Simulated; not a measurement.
`C#C[CH](O)[GeH3]` + dichlorosilane → `Cl[SiH](Cl)[GeH3]` + `C#CCO`  (formal exchange of groups at a Ge–C bond)

Isolated molecules relaxed with PBE0-D4/def2-TZVP; ΔE leaves out vibrations. CBS: MP2 limit from def2 TZ/QZ plus the TZ coupled-cluster correction, frozen cores. This one scheme is used for every species. DFT in def2-TZVPP. B3LYP here is the variant with VWN-RPA as its local correlation; programs differ in this. For Ge outer-core shells are correlated without core-valence functions, which leaves a few kJ/mol of doubt a bond. Scalar relativity is left out up to krypton. One conformer a species, not always the lowest.

```csv
level,ΔE (kcal/mol)
ωB97X-V,-9.3
B3LYP,-9.6
SCS-MP2/def2-TZVPP,-7.3
CCSD/CBS(def2),-9.1
```

What does CCSD(T)/CBS give? (Estimate.)

The program gave: -8.9 kcal/mol. The listed levels differ from it by -0.4, -0.7, 1.6, -0.2 kcal/mol.

Largest T1 diagnostic among the species: 0.012.

In def2-TZVPP, CCSD(T) changes the Hartree–Fock value by +0.9 kcal/mol (the triples alone add +0.3 kcal/mol) and MP2 changes it by +1.9 kcal/mol.

CCSD(T)/CBS has its own doubt, a few kJ/mol and more with outer-core shells, so smaller differences from it don't rank the levels.

Wall times of runs on species here (5 to 11 atoms): PBE0-D4/def2-TZVPP single point (4 runs), 1.2 to 4.2 s each; CCSD(T)/def2-TZVPP single point (4 runs), 7 s to 4.1 min each. They ran on 2 to 4 threads of Arm Neoverse V1 or Intel Xeon at 2.8 GHz (where recorded). Some hosts were shared with other jobs. The program was a development build.
